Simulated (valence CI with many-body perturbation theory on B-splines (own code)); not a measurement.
# Energy levels of Ds⁵⁹⁺

Calculated by valence CI with perturbative core correlation (CI+MBPT): five valence electrons over a frozen Dirac-Fock core [Kr] 4d10, radial functions for each j: 7 s, 7 p, 7 d, 7 f, 4 g, 2 h, with the one-electron correlation potential Σ1 (screened to all orders), the two-electron term Σ2, the three-electron term Σ3, Breit, model QED; selected single and double excitations, second order for the rest, scaled by the run's own slope (own B-spline code, finite nucleus).

No measured spectrum was set against this ion. As an estimate, large intervals hold to a few tenths of a per cent, small ones and those within an open d or f shell to about a per cent. Among the levels kept, up to 960 cm⁻¹ of a level comes from second order outside the variational space, and about a tenth of that is noise between levels of different J, which matters for small intervals. Only levels of the ground parity were solved; by the run's estimate the other parity begins above the list, which can be wrong where configurations are misplaced. The start configuration was taken from a lighter ion of the sequence.

Levels 1 to 45 of 192, with energies above the lowest level, (4f5/2^5) J=5/2. "Leading %" is the weight of the configuration and term that name the level; weights of strongly mixed levels are sums over their largest components and can fall short. In the jj column 3d3/2^4 stands for four electrons in 3d with j = 3/2.

```tsv
No.	Configuration	Term	J	E (cm⁻¹)	Leading %	Second component	Leading jj
1	4f⁵	⁴G°	5/2	0	34	23 % 4f⁵ ²F°	4f5/2^5 (98 %)
2	4f⁵	⁴G°	7/2	273500	40	35 % 4f⁵ ⁶H°	4f5/2^4 4f7/2 (98 %)
3	4f⁵	⁶H°	5/2	287300	30	15 % 4f⁵ ⁴D°	4f5/2^4 4f7/2 (97 %)
4	4f⁵	⁴F°	3/2	295920	39	27 % 4f⁵ ⁶F°	4f5/2^4 4f7/2 (98 %)
5	4f⁵	⁴D°	1/2	316800	37	33 % 4f⁵ ²P°	4f5/2^4 4f7/2 (97 %)
6	4f⁵	²L°	15/2	320710	30	24 % 4f⁵ ²K°	4f5/2^4 4f7/2 (99 %)
7	4f⁵	²H°	9/2	333840	25	17 % 4f⁵ ⁴I°	4f5/2^4 4f7/2 (96 %)
8	4f⁵	²I°	11/2	346780	22	19 % 4f⁵ ⁴I°	4f5/2^4 4f7/2 (97 %)
9	4f⁵	²K°	13/2	353320	24	20 % 4f⁵ ⁴L°	4f5/2^4 4f7/2 (96 %)
10	4f⁵	²G°	7/2	374730	22	14 % 4f⁵ ⁴F°	4f5/2^4 4f7/2 (92 %)
11	4f⁵	²H°	9/2	400520	19	18 % 4f⁵ ²G°	4f5/2^4 4f7/2 (93 %)
12	4f⁵	²D°	5/2	418280	20	19 % 4f⁵ ²F°	4f5/2^4 4f7/2 (95 %)
13	4f⁵	²H°	11/2	432810	25	20 % 4f⁵ ²I°	4f5/2^4 4f7/2 (93 %)
14	4f⁵	⁴P°	3/2	440380	25	21 % 4f⁵ ²P°	4f5/2^4 4f7/2 (97 %)
15	4f⁵	⁴D°	7/2	549410	26	24 % 4f⁵ ²F°	4f5/2^4 4f7/2 (92 %)
16	4f⁵	⁶H°	9/2	578970	42	21 % 4f⁵ ⁴G°	4f5/2^3 4f7/2^2 (96 %)
17	4f⁵	⁶F°	5/2	592500	34	25 % 4f⁵ ²F°	4f5/2^3 4f7/2^2 (97 %)
18	4f⁵	⁴M°	15/2	600580	36	32 % 4f⁵ ⁴I°	4f5/2^3 4f7/2^2 (99 %)
19	4f⁵	⁶F°	7/2	601970	23	20 % 4f⁵ ⁶H°	4f5/2^3 4f7/2^2 (93 %)
20	4f⁵	⁴F°	3/2	606410	44	31 % 4f⁵ ⁶F°	4f5/2^3 4f7/2^2 (98 %)
21	4f⁵	⁶H°	11/2	607870	39	21 % 4f⁵ ⁴K°	4f5/2^3 4f7/2^2 (94 %)
22	4f⁵	²P°	1/2	609050	46	46 % 4f⁵ ⁶F°	4f5/2^3 4f7/2^2 (96 %)
23	4f⁵	⁴L°	13/2	615500	30	26 % 4f⁵ ⁶H°	4f5/2^3 4f7/2^2 (96 %)
24	4f⁵	⁴M°	17/2	617690	51	21 % 4f⁵ ²L°	4f5/2^3 4f7/2^2 (100 %)
25	4f⁵	⁴F°	5/2	630660	20	18 % 4f⁵ ⁴P°	4f5/2^3 4f7/2^2 (94 %)
26	4f⁵	⁴G°	7/2	641150	37	17 % 4f⁵ ⁴H°	4f5/2^3 4f7/2^2 (96 %)
27	4f⁵	⁶F°	9/2	644270	25	24 % 4f⁵ ⁴I°	4f5/2^3 4f7/2^2 (93 %)
28	4f⁵	⁴L°	15/2	651210	46	22 % 4f⁵ ⁴K°	4f5/2^3 4f7/2^2 (98 %)
29	4f⁵	²N°	21/2	651890	46	36 % 4f⁵ ²O°	4f5/2^3 4f7/2^2 (99 %)
30	4f⁵	²N°	19/2	652950	38	25 % 4f⁵ ⁴M°	4f5/2^3 4f7/2^2 (98 %)
31	4f⁵	⁴P°	3/2	654440	39	23 % 4f⁵ ⁶P°	4f5/2^3 4f7/2^2 (97 %)
32	4f⁵	⁴H°	9/2	657330	35	20 % 4f⁵ ⁴G°	4f5/2^3 4f7/2^2 (96 %)
33	4f⁵	²M°	17/2	660010	53	28 % 4f⁵ ²L°	4f5/2^3 4f7/2^2 (99 %)
34	4f⁵	²H°	11/2	661900	25	23 % 4f⁵ ⁴I°	4f5/2^3 4f7/2^2 (97 %)
35	4f⁵	⁴K°	13/2	662260	29	25 % 4f⁵ ²K°	4f5/2^3 4f7/2^2 (98 %)
36	4f⁵	²K°	13/2	670200	32	24 % 4f⁵ ⁴K°	4f5/2^3 4f7/2^2 (98 %)
37	4f⁵	⁴I°	9/2	680190	25	20 % 4f⁵ ⁴F°	4f5/2^3 4f7/2^2 (97 %)
38	4f⁵	⁴G°	11/2	680900	25	24 % 4f⁵ ⁶F°	4f5/2^3 4f7/2^2 (90 %)
39	4f⁵	⁴G°	5/2	687700	37	24 % 4f⁵ ⁴F°	4f5/2^3 4f7/2^2 (96 %)
40	4f⁵	²K°	15/2	696810	41	24 % 4f⁵ ²L°	4f5/2^3 4f7/2^2 (98 %)
41	4f⁵	²F°	7/2	700690	26	23 % 4f⁵ ⁴F°	4f5/2^3 4f7/2^2 (95 %)
42	4f⁵	⁴G°	5/2	708870	42	19 % 4f⁵ ⁶P°	4f5/2^3 4f7/2^2 (97 %)
43	4f⁵	²H°	11/2	711050	33	24 % 4f⁵ ²I°	4f5/2^3 4f7/2^2 (97 %)
44	4f⁵	⁴H°	7/2	719750	35	32 % 4f⁵ ²G°	4f5/2^3 4f7/2^2 (97 %)
45	4f⁵	²D°	3/2	720070	30	17 % 4f⁵ ⁴F°	4f5/2^3 4f7/2^2 (98 %)
```

Where two levels of one J and parity lie close, their mixing, g and order are uncertain.

The ionisation energy to 4f⁴ ³H4 of the next ion comes out as 3710.6 eV. All 192 levels together are meant to be complete up to 1624700 cm⁻¹.

The run behind this needed 5.5 min (wall time) on one thread of Intel Xeon at 2.3 GHz. The host was shared with other jobs, which can slow a run.
